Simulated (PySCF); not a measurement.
Species: CoCp(CS)2, C₇H₅CoS₂ (singlet state).
Structure used (PBE0-D3(BJ)/def2-SVP), in Å, numbered top down from 1:
```xyz
15
C7H5CoS2 angstrom
Co    -0.0003   -0.0170   -0.6608
C      1.1952    0.0803    1.0331
C      0.4256   -1.1224    1.0827
C     -0.9389   -0.7535    1.0589
C     -1.0140    0.6801    1.0267
C      0.3040    1.1941    1.0364
H      2.2824    0.1365    1.0078
H      0.8228   -2.1355    1.0885
H     -1.7897   -1.4326    1.0484
H     -1.9312    1.2653    0.9871
H      0.5890    2.2436    0.9967
C      1.1985   -0.0333   -1.8676
S      2.3081   -0.0472   -2.9513
C     -1.1928   -0.0511   -1.8742
S     -2.2913   -0.0833   -2.9685
```

Level of theory: TDDFT B3LYP/def2-SVPD, vertical, gas phase, core orbitals frozen in the response in PySCF 2.14.0, density-fitted response routines.

Transition dipole moments from the ground state, in atomic units and in the frame of the coordinates above (overall signs are arbitrary), for the states with f of 0.002 or more among the lowest 15:

| state | E (eV) | μx | μy | μz |
| --- | --- | --- | --- | --- |
| S4 | 3.144 | -0.255 | -0.001 | 0.062 |
| S5 | 3.180 | -0.055 | -0.005 | -0.238 |
| S6 | 3.309 | -0.069 | -0.019 | -0.861 |
| S7 | 3.409 | -0.691 | -0.003 | 0.117 |
| S12 | 3.972 | -0.728 | -0.005 | 0.014 |
| S13 | 4.309 | -0.495 | -0.005 | -0.046 |
| S15 | 4.340 | -0.144 | 0.003 | 0.114 |

Q: Work out the oscillator strengths.

A: f = (2/3) ΔE |μ|² with ΔE in hartree (27.2114 eV).

| state | \|μ\|² (au) | \|μ\| (D) | f |
| --- | --- | --- | --- |
| S4 | 0.069 | 0.67 | 0.005 |
| S5 | 0.060 | 0.62 | 0.005 |
| S6 | 0.747 | 2.20 | 0.061 |
| S7 | 0.492 | 1.78 | 0.041 |
| S12 | 0.531 | 1.85 | 0.052 |
| S13 | 0.247 | 1.26 | 0.026 |
| S15 | 0.034 | 0.47 | 0.004 |

Q: What angle do the transition dipoles of S6 and S13 make?

A: |cos θ| = |μa·μb| / (|μa| |μb|) = 0.17, so θ ≈ 80° (taken between 0 and 90°, since the signs are arbitrary).

Q: What peak molar absorption coefficient would the strongest computed level give as a lone Gaussian band 0.3 eV wide at half height?

A: ε(max) = 2.175×10⁸ f / FWHM, with the width in cm⁻¹. S6: 2.175×10⁸ × 0.0605 / 2420 ≈ 5400 L mol⁻¹ cm⁻¹.

A run of the TDDFT B3LYP/def2-SVPD calculation behind this (15 atoms in its input) needed 57 s (wall time) on 2 threads of Intel Xeon 6975P-C, with a peak memory of 1.6 GiB. The host was shared, so the time is rough.
